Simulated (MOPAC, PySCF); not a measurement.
C₆H₅F₃OSi, SMILES `O=CC1=C(C(F)(F)F)[SiH2]C=C1` (O–C–C–C torsion 180°), neutral singlet in the gas phase. 

Cartesian coordinates (Å):
```xyz
16

O      2.7548     1.6163     0.0749
C      2.1381     0.5758     0.0903
C      0.6484     0.5300     0.0116
C     -0.1012    -0.6053     0.0252
C      0.4382    -1.9970     0.1212
F      1.1353    -2.1996     1.2568
F     -0.5637    -2.8975     0.1046
F      1.2614    -2.3001    -0.9020
Si    -1.9194    -0.0915    -0.0965
C     -1.4497     1.7240    -0.1579
C     -0.1034     1.8081    -0.0896
H      2.6585    -0.4057     0.1642
H     -2.7069    -0.4939     1.1007
H     -2.5783    -0.6096    -1.3266
H     -2.0823     2.6107    -0.2340
H      0.4712     2.7381    -0.1028
```
Charge 0, multiplicity 1.

All levels are single points at this geometry (B3LYP-D3(BJ)/def2-SVP); Pople sets use spherical d functions. Orbital energies aren't observables, and empty levels follow the basis.

| level | HOMO (eV) | LUMO (eV) | gap (eV) | dipole (D) | vertical IE, Delta-SCF (eV) |
|---|---|---|---|---|---|
| B3LYP-D3(BJ)/def2-TZVP in PySCF | -7.54 | -3.30 | 4.25 | 2.78 | 9.53 |
| PBE-D3(BJ)/def2-TZVP in PySCF | -6.31 | -3.97 | 2.34 | 2.68 | – |
| B3LYP/6-311+G** in PySCF | -7.61 | -3.37 | 4.24 | 3.01 | – |
| B3LYP/6-31G* in PySCF | -7.19 | -2.92 | 4.27 | 2.53 | 9.27 |
| HF/6-31G* in PySCF | -9.69 | 0.78 | 10.47 | 2.74 | – |
| PM6 in MOPAC | -10.40 | -1.66 | 8.74 | 2.69 | – |
